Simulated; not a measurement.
Series CoX2: gap (eV) at several levels, gas phase, relaxed structures. HOMO and LUMO are taken over both spins. Names give formal oxidation states. A dash marks a value that wasn't run or was left out as unsound. The structures are stationary points that may keep the symmetry of their start. Remarks come from the PBE and PBE0 runs and from stability tests at other levels; not every state was tested.

```tsv
species	state	geometry	PBE-D4/def2-SVP	PBE-D4/def2-TZVP	r2SCAN-D4/def2-TZVP	PBE0-D4/def2-SVP	HSE06-D4/def2-TZVP	BHLYP-D4/def2-TZVP	remarks
CoF2	quartet	r2SCAN-D4/def2-TZVP	0.29	0.44	1.43	4.87	–	8.76	–
CoBr2	quartet	PBE0-D4/def2-TZVP	0.81	0.52	1.66	4.63	3.82	7.93	–
Co(SH)2 (CoH2S2)	quartet	r2SCAN-D4/def2-TZVP	0.70	0.78	1.68	3.68	2.96	6.13	–
Co(NH2)2 (CoN2H4)	quartet	PBE0-D4/def2-TZVP	0.30	0.48	1.50	3.62	2.98	6.18	–
CoMe2 (C2H6Co)	quartet	PBE0-D4/def2-TZVP	0.78	0.83	1.85	3.93	–	6.19	doublet lower at PBE
```

(1) Estimate the rows for CoCl2 (quartet, PBE0-D4/def2-TZVP geometry); Co(OMe)2 (C2H6CoO2) (quartet, r2SCAN-D4/def2-SVP geometry).

(1) 
```tsv
species	state	geometry	PBE-D4/def2-SVP	PBE-D4/def2-TZVP	r2SCAN-D4/def2-TZVP	PBE0-D4/def2-SVP	HSE06-D4/def2-TZVP	BHLYP-D4/def2-TZVP
CoCl2	quartet	PBE0-D4/def2-TZVP	0.71	0.42	1.56	5.11	4.15	8.79
Co(OMe)2 (C2H6CoO2)	quartet	r2SCAN-D4/def2-SVP	0.81	0.49	1.61	5.30	4.11	8.93
```

Over the 5 species that have every level, the mean is 0.67 at PBE-D4/def2-SVP, 0.54 at PBE-D4/def2-TZVP, 1.60 at r2SCAN-D4/def2-TZVP, 4.47 at PBE0-D4/def2-SVP, 3.60 at HSE06-D4/def2-TZVP, 7.59 at BHLYP-D4/def2-TZVP. Orbital gaps grow with the share of exact exchange and aren't one observable across functionals.

Run times: 66 timed runs behind this (inputs of 3 to 11 atoms) took 2.1 s to 3.3 min of wall time each (median 10 s), on 2 to 4 threads of various AMD EPYC, Arm Neoverse and Intel Xeon processors. For example: PBE-D4/def2-SVP single point (7 runs, 3 to 11 atoms), 2.3 to 20 s each on 2 to 4 threads; r2SCAN-D4/def2-TZVP relaxation (2 runs, 3 to 5 atoms), 2.1 to 3.3 min each on 4 threads. The times give a sense of scale, and aren't a controlled comparison. The hosts were shared, and the program was a development build.
